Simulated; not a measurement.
Values are calculated unless marked as measured or tabulated.
All-electron atom: P III in [He] 2s2 2p5.5 3s2 3p1 4p0.5 (fractional occupations, a model configuration). Level of theory: non-relativistic Kohn-Sham, TASK exchange with Perdew-Wang LDA correlation, spin-polarised, spherical densities, point nucleus; open shells are filled with parallel spins first; meta-GGA in the generalised Kohn-Sham scheme (a radial shooting solver on a logarithmic mesh with Libxc functionals).

Unscreened Slater integrals over Kohn-Sham orbitals (cm^-1). They are taken over the spin-up orbitals.

integral,value
"F0(4p,4p)",38401
"F2(4p,4p)",22336
"F0(4p,3p)",47421
"F2(4p,3p)",10076
"G0(4p,3p)",2128.7
"G2(4p,3p)",2562.0
"F0(4p,3s)",47728
"G1(4p,3s)",2764.1
"F0(4p,2p)",50767
"F2(4p,2p)",2755.7
"G0(4p,2p)",993.44
"G2(4p,2p)",1026.4
"F0(3p,3p)",109420
"F2(3p,3p)",56756
"F0(3p,3s)",113600
"G1(3p,3s)",76933
"F0(3p,2p)",146900
"F2(3p,2p)",26132
"G0(3p,2p)",10703
"G2(3p,2p)",10624
"F0(3s,3s)",118360
"F0(3s,2p)",155830
"G1(3s,2p)",11770
"F0(2p,2p)",426190
"F2(2p,2p)",197640

Derived for the open shells (J is the average intra-shell exchange parameter used in DFT+U). 2p: J = F2/5 = 39530 cm^-1. 3p: J = F2/5 = 11350 cm^-1. 4p: J = F2/5 = 4467 cm^-1.

Timing: the run behind this took 0.17 s (wall time) on one thread (processor not recorded).
